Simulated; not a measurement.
Method: scalar-relativistic Kohn-Sham, PBE, spin-polarised, spherical densities, finite nucleus; open shells are filled with parallel spins first (spin-orbit coupling, left out, can overturn this in heavy ions); Fermi nuclear charge, rms radius of each element as measured or else 0.836 A^(1/3) + 0.57 fm; computed with a radial shooting solver on a logarithmic mesh with Libxc functionals. Response by self-consistent Sternheimer equations with the Hartree and adiabatic LDA kernel, the relativistic mass of each level held fixed and spin-orbit coupling left out. For heavy and open-shell atoms this level of theory can miss by tens of per cent. Estimate the static dipole polarisabilities of Hs6+ ([Rn] 5f14 6d2) and Hs5+ ([Rn] 5f14 6d3) and the C6 coefficients of the three pairs.

Answer. alpha = 3.821 and 5.186 bohr^3; C6 = 21.03 (Hs6+-Hs6+), 25.44 (Hs6+-Hs5+), 31.00 (Hs5+-Hs5+) hartree bohr^6.

Two timed runs behind this took 4 s of wall time each, on one thread (processor not recorded).
